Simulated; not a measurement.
Es+, 98 electrons, occupied as [Xe] 4f14 5d10 5f11 6s1 6p6 7s1 7p1 (not the ground configuration).

All-electron calculation, scalar-relativistic Kohn-Sham, PBE, spin-polarised, spherical densities, point nucleus; open shells are filled with parallel spins first (spin-orbit coupling, left out, can overturn this in heavy ions). Program: a radial shooting solver on a logarithmic mesh with Libxc functionals.

Energy parts (eV):
total: -920523.26
kinetic: 1124616.41
electron-nucleus: -2367985.36
Hartree: 337543.11
exchange-correlation: -14697.42

Orbitals (lengths in bohr, moments of r in powers of bohr; r(max) is where P^2 peaks):
| orbital | occ. | eigenvalue (eV) | r(max) | <1/r> | <r> | <r^4> |
|---|---|---|---|---|---|---|
| 1s up | 1 | -139390.5 | 0.007034 | 142.0 | 0.01216 | 1.300e-07 |
| 1s down | 1 | -139390.4 | 0.007034 | 142.0 | 0.01216 | 1.300e-07 |
| 2s up | 1 | -26833.38 | 0.04287 | 33.45 | 0.05104 | 0.00001715 |
| 2s down | 1 | -26833.30 | 0.04287 | 33.45 | 0.05104 | 0.00001715 |
| 2p up | 3 | -21614.90 | 0.03757 | 26.56 | 0.04873 | 0.00001707 |
| 2p down | 3 | -21614.83 | 0.03757 | 26.56 | 0.04873 | 0.00001707 |
| 3s up | 1 | -6939.411 | 0.1221 | 12.21 | 0.1320 | 0.0006040 |
| 3s down | 1 | -6938.943 | 0.1221 | 12.22 | 0.1320 | 0.0006040 |
| 3p up | 3 | -5517.051 | 0.1269 | 10.31 | 0.1382 | 0.0007704 |
| 3p down | 3 | -5516.556 | 0.1269 | 10.31 | 0.1382 | 0.0007703 |
| 3d up | 5 | -4432.037 | 0.1042 | 9.473 | 0.1262 | 0.0006016 |
| 3d down | 5 | -4431.634 | 0.1042 | 9.474 | 0.1262 | 0.0006015 |
| 4s up | 1 | -1850.895 | 0.2709 | 5.348 | 0.2837 | 0.01176 |
| 4s down | 1 | -1850.544 | 0.2709 | 5.347 | 0.2837 | 0.01176 |
| 4p up | 3 | -1388.402 | 0.2936 | 4.593 | 0.3093 | 0.01710 |
| 4p down | 3 | -1388.088 | 0.2936 | 4.593 | 0.3093 | 0.01709 |
| 4d up | 5 | -975.1447 | 0.2961 | 4.144 | 0.3197 | 0.02104 |
| 4d down | 5 | -974.7927 | 0.2961 | 4.144 | 0.3197 | 0.02102 |
| 4f up | 7 | -554.5627 | 0.2536 | 3.805 | 0.3101 | 0.02166 |
| 4f down | 7 | -554.0645 | 0.2537 | 3.805 | 0.3100 | 0.02162 |
| 5s up | 1 | -434.1510 | 0.5526 | 2.465 | 0.5776 | 0.1940 |
| 5s down | 1 | -432.7549 | 0.5523 | 2.469 | 0.5770 | 0.1930 |
| 5p up | 3 | -286.8362 | 0.6191 | 2.092 | 0.6556 | 0.3306 |
| 5p down | 3 | -285.0700 | 0.6186 | 2.096 | 0.6545 | 0.3283 |
| 5d up | 5 | -146.4099 | 0.6913 | 1.755 | 0.7585 | 0.6406 |
| 5d down | 5 | -144.2472 | 0.6901 | 1.760 | 0.7567 | 0.6355 |
| 5f up | 7 | -19.1224 | 0.8464 | 1.202 | 1.107 | 4.698 |
| 5f down | 4 | -16.6888 | 0.8429 | 1.197 | 1.116 | 5.032 |
| 6s up | 1 | -72.7623 | 1.158 | 1.052 | 1.262 | 4.541 |
| 6s down | 0 | -70.1985 | 1.159 | 1.046 | 1.268 | 4.648 |
| 6p up | 3 | -37.9775 | 1.402 | 0.8164 | 1.584 | 11.96 |
| 6p down | 3 | -35.9624 | 1.411 | 0.8071 | 1.598 | 12.41 |
| 6d up | 0 | -10.3286 | 2.034 | 0.4910 | 2.596 | 108.0 |
| 6d down | 0 | -8.8927 | 2.048 | 0.4898 | 2.585 | 103.3 |
| 7s up | 1 | -12.4953 | 2.903 | 0.3820 | 3.270 | 208.8 |
| 7s down | 0 | -11.0171 | 2.900 | 0.3870 | 3.234 | 198.2 |
| 7p up | 1 | -7.1545 | 3.887 | 0.2820 | 4.381 | 678.3 |

The highest occupied level is 7p up at -7.155 eV. The configuration is held as typed, so some empty levels lie below it. Spin moment in Bohr magnetons: 6. The density falls to 0.001 e/bohr^3 at r = 5.00 bohr.

Timing: the calculation behind this took 0.56 s of wall time on one thread (processor not recorded).
